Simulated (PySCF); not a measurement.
PySCF was given this input:
```python
from pyscf import gto, scf, dft, tdscf

mol = gto.Mole()
mol.atom = '''
    C    -0.956664    0.738825   -0.183556
    C     0.318299    1.146122   -0.145336
    C     1.208018   -0.028063    0.097600
    C     0.237635   -1.159037    0.190252
    C    -1.006775   -0.693213    0.024923
    H    -1.826114    1.351867   -0.341713
    H     0.690269    2.147128   -0.265002
    H     1.788762    0.085267    1.015655
    H     1.922687   -0.171487   -0.715795
    H     0.539001   -2.175685    0.364319
    H    -1.917683   -1.264895    0.039239
'''
mol.basis = '6-31g'
mol.charge = 0
mol.spin = 0
mol.verbose = 4
mol.build()

mf = dft.RKS(mol)
mf.xc = 'b3lyp'
mf.kernel()
td = mf.TDA()
td.nstates = 5
td.kernel()
td.analyze()
```

**Question.** What does this run give for the total energy, HOMO-LUMO gap, lowest excitation energy found, dipole moment, nuclear repulsion energy, number of basis functions?

**Answer.** 
total energy: -5280.4775 eV
HOMO-LUMO gap: 5.58 eV
lowest excitation energy found: 5.77 eV
dipole moment: 0.51 D
nuclear repulsion energy: 157.9077 Eh
number of basis functions: 57

**Question.** Roughly what does it cost on one core?

**Answer.** around 40 core-seconds (rough).
